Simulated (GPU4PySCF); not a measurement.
Cu(hfac)(CO) (C6HCuF6O3), SMILES [O+]#[C-]->[Cu]1[O]C(=CC(=[O]->1)C(F)(F)F)C(F)(F)F, multiplicity 1. Heavy atoms are numbered as in [Cu:1]1([O:13][C:8](=[CH:7][C:6]([C:3]([F:2])([F:4])[F:5])=[O:14]->1)[C:9]([F:10])([F:11])[F:12])<-[C-:17]#[O+:16]. Hydrogens are named by the atom that carries them.

Geometry optimised at B3LYP-D3(BJ)/def2-TZVP. The spin state was assumed, not searched. The isomer is the one that the SMILES or the coordinates give; other isomers of the formula were not compared. One conformer was computed; it need not be the lowest.

The numbers are results of PBE0/pcSseg-1 run with GPU4PySCF, not measurements.

GIAO shieldings, no solvent; atoms alike by connectivity are averaged. δ = σ(ref) − σ: ¹⁹F against CFCl3 (σ = 167.2 ppm); ¹³C against TMS (σ = 186.3 ppm); ¹⁷O against H2O (σ = 334.2 ppm); ¹H against TMS (σ = 31.56 ppm), references at their B3LYP-D3(BJ)/def2-TZVP geometries, non-relativistic (references run with PySCF on processors).

```
atoms    nucleus  count  δ (ppm)
-------  -------  -----  -------
F2           ¹⁹F      6    -94.6
C6           ¹³C      2        ?
C17          ¹³C      1        ?
C3           ¹³C      2    127.4
C7 (CH)      ¹³C      1        ?
O16          ¹⁷O      1        ?
O13          ¹⁷O      2    355.6
H on C7       ¹H      1     6.54
```

Fill in the missing entries. (An estimate is asked for; the answer gives what the named calculation found.)


- C17, δ (ppm): 180.7
- C7 (CH), δ (ppm): 94.2
- C6, δ (ppm): 187.8
- O16, δ (ppm): 386.5
